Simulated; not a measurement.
The structure below was handed to an optimiser as a first guess. SiH2F2, start shape: square planar, trans F/H, F/H.

```xyz
5

Si     0.0549     0.0549     0.0000
H      1.5542     0.0549     0.0000
H      0.0549     1.5542     0.0000
F     -1.7189     0.0549     0.0000
F      0.0549    -1.7189     0.0000
```
Charge 0, spin multiplicity 1.

Method: PBE/def2-TZVP, restricted.

After 6 energy evaluations the energy has fallen by 0.51 eV and the intended bonds are there, in a shape that is square planar, trans F/H, F/H. The end point (C2v): first-order saddle, 755i cm⁻¹. The lowest imaginary mode moves mainly H2, H3. The symmetry of the start probably held the run here.
Displaced along the imaginary mode, the structure relaxes by a further 2.49 eV and now the bonds are those of the previous point, in a shape that is tetrahedral (now against before: sorted bond angles differing by up to 68°). The end point (C2v): minimum.

Final geometry:
Bond lengths (Å): Si1–H2 1.485, Si1–H3 1.485, Si1–F4 1.605, Si1–F5 1.605; angles (°): H2–Si1–H3 114.9, H2–Si1–F4 108.4, H2–Si1–F5 108.4, H3–Si1–F4 108.4, H3–Si1–F5 108.4, F4–Si1–F5 108.2.

Bonds are judged by distance (1.2 times the sum of covalent radii, 1.32 for bridging hydrogen, 1.5 where pieces are held stiffly; atoms across a flat four-ring of two O, N, S or halogen bridges, and doubly bridged s-block atoms, are not joined).
